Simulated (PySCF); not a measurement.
Isomers of C7H9NO. The calculation used PBE0-D3(BJ)/def2-SVP geometry optimisation, gas phase in PySCF. Energies are electronic, without zero-point or thermal terms, for one conformer each. No frequencies were run at this level. Point groups hold within 0.08 Å.

Problem. Order them by energy at this level, lowest first, and give relative energies in kcal/mol.
A. `[N:1]#[C:2][C@@H:3]1[CH2:4][CH2:5][C@H:6]2[O:7][C@H:8]2[CH2:9]1` with C2–C3–C4–C5 -60°, C3–C4–C5–C6 -51°, C4–C5–C6–O7 -48°, C5–C6–O7–C8 112°
B. `[N:1]#[C:2][CH2:3][C@@H:4]1[CH2:5][CH2:6][C@H:7]2[O:8][C@@H:9]12` with C2–C3–C4–C5 57°, C3–C4–C5–C6 -95°, C4–C5–C6–C7 -27°, C5–C6–C7–O8 -47°, C6–C7–O8–C9 99°
C. `[CH3:1][O:2][CH2:3][c:4]1[cH:5][cH:6][cH:7][cH:8][n:9]1` with C1–O2–C3–C4 -77°, O2–C3–C4–C5 -25°
D. `[CH2:1]=[C:2]=[C:3]=[CH:4][CH2:5][NH:6][C:7]([CH3:8])=[O:9]` with C3–C4–C5–N6 -119°, C4–C5–N6–C7 -112°, C5–N6–C7–C8 178°
E. `[CH3:1][O:2][c:3]1[cH:4][cH:5][cH:6][cH:7][c:8]1[NH2:9]` with C1–O2–C3–C4 0° (o-anisidine)

Solution. E (0.0), C (10.9), A (25.0), B (28.6), D (50.7).

As drawn, the lowest has an aromatic ring, which the highest lacks; the highest has a C=O bond, cumulated double bonds and a C(=O)–N unit, which the lowest lacks.

```
                      SMILES      E (Eh)  E rel (kcal/mol)  dipole (D)  point group       A, B, C (MHz)
                 COc1ccccc1N  -401.39135               0.0        1.78            –   2590, 1564, 982.1
                 COCc1ccccn1  -401.37400              10.9        1.75           C1   3843, 1079, 937.2
 N#C[C@@H]1CC[C@H]2O[C@H]2C1  -401.35158              25.0        2.13           C1    2891, 1415, 1282
N#CC[C@@H]1CC[C@H]2O[C@@H]12  -401.34581              28.6        2.55           C1    2855, 1373, 1288
             C=C=C=CCNC(C)=O  -401.31053              50.7        3.45           C1  6314, 534.5, 512.1
```

Run times: 5 timed runs behind this (PBE0-D3(BJ)/def2-SVP geometry optimisation; inputs of 18 atoms) needed 56 s to 6.3 min of wall time each (median 1.9 min), on one thread of Intel Xeon Platinum 8559C (where recorded). Some hosts were shared with other jobs.
